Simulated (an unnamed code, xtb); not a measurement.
System: BiBr₂ (charge 0, doublet). It need not be the lowest isomer of its formula. SMILES: [Br][Bi][Br]

Atoms: Bi1, Br2, Br3. Bonds: Bi1-Br2, Bi1-Br3.

Optimised bond lengths (Å) and angles (degrees) at several levels: GFN-FF with xtb; GFN1-xTB with xtb; GFN2-xTB with xtb; B3LYP-D3(BJ)/def2-TZVP with the unnamed code.

| coordinate | GFN-FF | GFN1-xTB | GFN2-xTB | B3LYP-D3(BJ)/def2-TZVP |
|---|---|---|---|---|
| Bi1-Br2 | 2.536 | 2.605 | 2.626 | (withheld) |
| Br2-Bi1-Br3 | 122.6 | 96.7 | 94.9 | (withheld) |

### Question
Some entries are withheld; supply them.

### Answer

- Bi1-Br2, B3LYP-D3(BJ)/def2-TZVP: 2.610
- Br2-Bi1-Br3, B3LYP-D3(BJ)/def2-TZVP: 100.4
